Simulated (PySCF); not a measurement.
Isomers of C5H18Si3, one GFN2-xTB conformer each. Single-point energies are computed at PBE0/pcSseg-1 (PySCF, gas phase, no added dispersion term), electronic only.

```json
{"SMILES": "CC[Si@@H]([SiH3])[SiH2]C(C)C", "GFN2-xTB relative energy (kJ/mol)": "65.5"}
{"SMILES": "CC[C@@H]([SiH3])[C@H]([SiH3])[SiH2]C", "GFN2-xTB relative energy (kJ/mol)": "23.7"}
{"SMILES": "C[C@@H]([SiH3])[Si@@H](C)CC[SiH3]", "GFN2-xTB relative energy (kJ/mol)": "44.9"}
{"SMILES": "CC(C)(C[SiH3])C[SiH2][SiH3]", "GFN2-xTB relative energy (kJ/mol)": "5.5"}
{"SMILES": "CCC([SiH3])(CC)[SiH2][SiH3]", "GFN2-xTB relative energy (kJ/mol)": "26.9"}
{"SMILES": "CCCCC([SiH3])([SiH3])[SiH3]", "GFN2-xTB relative energy (kJ/mol)": "0.0"}
{"SMILES": "CCCC[Si@H]([SiH3])[SiH2]C", "GFN2-xTB relative energy (kJ/mol)": "60.2"}
{"SMILES": "C[C@@H]([SiH3])[Si@H](C)CC[SiH3]", "GFN2-xTB relative energy (kJ/mol)": "47.5"}
{"SMILES": "CC(C)[SiH2]C[SiH2]C[SiH3]", "GFN2-xTB relative energy (kJ/mol)": "38.4"}
```

Conformers: `[CH3:1][CH2:2][Si@@H:3]([SiH3:4])[SiH2:5][CH:6]([CH3:7])[CH3:8]` with C1–C2–Si3–Si4 177°, C2–Si3–Si5–C6 -157°, Si3–Si5–C6–C7 -60°; `[CH3:1][CH2:2][C@@H:3]([SiH3:4])[C@H:5]([SiH3:6])[SiH2:7][CH3:8]` with C1–C2–C3–Si4 61°, C2–C3–C5–Si6 -73°, C3–C5–Si7–C8 -161°; `[CH3:1][C@@H:2]([SiH3:3])[Si@@H:4]([CH3:5])[CH2:6][CH2:7][SiH3:8]` with C1–C2–Si4–C5 173°, C2–Si4–C6–C7 176°, Si4–C6–C7–Si8 179°; `[CH3:1][C:2]([CH3:3])([CH2:4][SiH3:5])[CH2:6][SiH2:7][SiH3:8]` with C1–C2–C4–Si5 63°, C1–C2–C6–Si7 -179°, C2–C6–Si7–Si8 180°; `[CH3:1][CH2:2][C:3]([SiH3:4])([CH2:5][CH3:6])[SiH2:7][SiH3:8]` with C1–C2–C3–Si4 61°, C2–C3–C5–C6 -58°, C2–C3–Si7–Si8 165°; `[CH3:1][CH2:2][CH2:3][CH2:4][C:5]([SiH3:6])([SiH3:7])[SiH3:8]` with C1–C2–C3–C4 180°, C2–C3–C4–C5 180°; `[CH3:1][CH2:2][CH2:3][CH2:4][Si@H:5]([SiH3:6])[SiH2:7][CH3:8]` with C1–C2–C3–C4 180°, C2–C3–C4–Si5 -179°, C3–C4–Si5–Si6 -179°, C4–Si5–Si7–C8 168°; `[CH3:1][C@@H:2]([SiH3:3])[Si@H:4]([CH3:5])[CH2:6][CH2:7][SiH3:8]` with C1–C2–Si4–C5 50°, C2–Si4–C6–C7 178°, Si4–C6–C7–Si8 178°; `[CH3:1][CH:2]([CH3:3])[SiH2:4][CH2:5][SiH2:6][CH2:7][SiH3:8]` with C1–C2–Si4–C5 -56°, C2–Si4–C5–Si6 -169°, Si4–C5–Si6–C7 -164°, C5–Si6–C7–Si8 -53°.

**Question.** What does PBE0/pcSseg-1 give for the same structures?

**Answer.** 
```json
{"SMILES": "CC(C)[SiH2]C[SiH2]C[SiH3]", "PBE0/pcSseg-1 E (Eh)": "-1069.18374", "PBE0/pcSseg-1 (kJ/mol)": "0.0", "GFN2-xTB (kJ/mol)": "38.4", "point group": "C1"}
{"SMILES": "CCCC[Si@H]([SiH3])[SiH2]C", "PBE0/pcSseg-1 E (Eh)": "-1069.17712", "PBE0/pcSseg-1 (kJ/mol)": "17.4", "GFN2-xTB (kJ/mol)": "60.2", "point group": "C1"}
{"SMILES": "C[C@@H]([SiH3])[Si@@H](C)CC[SiH3]", "PBE0/pcSseg-1 E (Eh)": "-1069.17447", "PBE0/pcSseg-1 (kJ/mol)": "24.4", "GFN2-xTB (kJ/mol)": "44.9", "point group": "C1"}
{"SMILES": "C[C@@H]([SiH3])[Si@H](C)CC[SiH3]", "PBE0/pcSseg-1 E (Eh)": "-1069.17429", "PBE0/pcSseg-1 (kJ/mol)": "24.8", "GFN2-xTB (kJ/mol)": "47.5", "point group": "C1"}
{"SMILES": "CC[Si@@H]([SiH3])[SiH2]C(C)C", "PBE0/pcSseg-1 E (Eh)": "-1069.17025", "PBE0/pcSseg-1 (kJ/mol)": "35.4", "GFN2-xTB (kJ/mol)": "65.5", "point group": "C1"}
{"SMILES": "CC[C@@H]([SiH3])[C@H]([SiH3])[SiH2]C", "PBE0/pcSseg-1 E (Eh)": "-1069.15695", "PBE0/pcSseg-1 (kJ/mol)": "70.3", "GFN2-xTB (kJ/mol)": "23.7", "point group": "C1"}
{"SMILES": "CC(C)(C[SiH3])C[SiH2][SiH3]", "PBE0/pcSseg-1 E (Eh)": "-1069.15506", "PBE0/pcSseg-1 (kJ/mol)": "75.3", "GFN2-xTB (kJ/mol)": "5.5", "point group": "C1"}
{"SMILES": "CCCCC([SiH3])([SiH3])[SiH3]", "PBE0/pcSseg-1 E (Eh)": "-1069.15275", "PBE0/pcSseg-1 (kJ/mol)": "81.4", "GFN2-xTB (kJ/mol)": "0.0", "point group": "Cs"}
{"SMILES": "CCC([SiH3])(CC)[SiH2][SiH3]", "PBE0/pcSseg-1 E (Eh)": "-1069.14905", "PBE0/pcSseg-1 (kJ/mol)": "91.1", "GFN2-xTB (kJ/mol)": "26.9", "point group": "C1"}
```

GFN2-xTB puts CCCCC([SiH3])([SiH3])[SiH3] lowest instead; measured from each level's own lowest isomer, the values differ by up to 81.4 kJ/mol (CCCCC([SiH3])([SiH3])[SiH3]: 0.0 against 81.4). As drawn, the highest has an Si–Si bond, which the lowest lacks. Neighbours about 10 kJ/mol apart or less (CCCC[Si@H]([SiH3])[SiH2]C and C[C@@H]([SiH3])[Si@@H](C)CC[SiH3]; C[C@@H]([SiH3])[Si@@H](C)CC[SiH3] and C[C@@H]([SiH3])[Si@H](C)CC[SiH3]; CC[C@@H]([SiH3])[C@H]([SiH3])[SiH2]C and CC(C)(C[SiH3])C[SiH2][SiH3]; CC(C)(C[SiH3])C[SiH2][SiH3] and CCCCC([SiH3])([SiH3])[SiH3]; others) can change places with a better method, another conformer or zero-point energy. C[C@@H]([SiH3])[Si@@H](C)CC[SiH3] and C[C@@H]([SiH3])[Si@H](C)CC[SiH3] are stereoisomers, 0.4 kJ/mol apart in the conformers taken.

**Question.** Which frontier levels, dipoles and rotational constants go with these structures?

**Answer.** 
```json
{"SMILES": "CC(C)[SiH2]C[SiH2]C[SiH3]", "HOMO (eV, PBE0/pcSseg-1)": "-7.80", "LUMO (eV)": "0.63", "dipole (D)": "0.69", "A, B, C (MHz)": "1885, 438.4, 394.8"}
{"SMILES": "CCCC[Si@H]([SiH3])[SiH2]C", "HOMO (eV, PBE0/pcSseg-1)": "-7.93", "LUMO (eV)": "-0.41", "dipole (D)": "0.51", "A, B, C (MHz)": "1368, 528.8, 398.8"}
{"SMILES": "C[C@@H]([SiH3])[Si@@H](C)CC[SiH3]", "HOMO (eV, PBE0/pcSseg-1)": "-7.65", "LUMO (eV)": "0.71", "dipole (D)": "0.74", "A, B, C (MHz)": "1636, 492.8, 464.1"}
{"SMILES": "C[C@@H]([SiH3])[Si@H](C)CC[SiH3]", "HOMO (eV, PBE0/pcSseg-1)": "-7.64", "LUMO (eV)": "0.74", "dipole (D)": "1.22", "A, B, C (MHz)": "1523, 530.4, 443.1"}
{"SMILES": "CC[Si@@H]([SiH3])[SiH2]C(C)C", "HOMO (eV, PBE0/pcSseg-1)": "-7.70", "LUMO (eV)": "-0.49", "dipole (D)": "0.30", "A, B, C (MHz)": "1313, 687.7, 501.6"}
{"SMILES": "CC[C@@H]([SiH3])[C@H]([SiH3])[SiH2]C", "HOMO (eV, PBE0/pcSseg-1)": "-7.96", "LUMO (eV)": "0.43", "dipole (D)": "1.21", "A, B, C (MHz)": "1519, 648.8, 621.5"}
{"SMILES": "CC(C)(C[SiH3])C[SiH2][SiH3]", "HOMO (eV, PBE0/pcSseg-1)": "-8.22", "LUMO (eV)": "0.24", "dipole (D)": "1.18", "A, B, C (MHz)": "1500, 603.2, 505.8"}
{"SMILES": "CCCCC([SiH3])([SiH3])[SiH3]", "HOMO (eV, PBE0/pcSseg-1)": "-8.18", "LUMO (eV)": "0.24", "dipole (D)": "1.07", "A, B, C (MHz)": "1514, 588.7, 582.7"}
{"SMILES": "CCC([SiH3])(CC)[SiH2][SiH3]", "HOMO (eV, PBE0/pcSseg-1)": "-7.71", "LUMO (eV)": "0.01", "dipole (D)": "1.24", "A, B, C (MHz)": "1502, 769.4, 660.8"}
```

**Question.** As an exercise, what shares would exp(−E/RT) give at 2000 K from these electronic energies alone (no entropy, no degeneracies)?

**Answer.** RT = 16.629 kJ/mol: CC(C)[SiH2]C[SiH2]C[SiH3] 50.9 %, CCCC[Si@H]([SiH3])[SiH2]C 17.9 %, C[C@@H]([SiH3])[Si@@H](C)CC[SiH3] 11.8 %, C[C@@H]([SiH3])[Si@H](C)CC[SiH3] 11.4 %, CC[Si@@H]([SiH3])[SiH2]C(C)C 6.1 %, CC[C@@H]([SiH3])[C@H]([SiH3])[SiH2]C 0.7 %, CC(C)(C[SiH3])C[SiH2][SiH3] 0.6 %, CCCCC([SiH3])([SiH3])[SiH3] 0.4 %, CCC([SiH3])(CC)[SiH2][SiH3] 0.2 %.

Cost: 9 timed runs behind this (PBE0/pcSseg-1 NMR shielding; inputs of 26 atoms) needed 68 s to 4.2 min of wall time each (median 3.1 min), on one thread of various Arm Neoverse and Intel Xeon processors. The hosts were shared with other jobs.
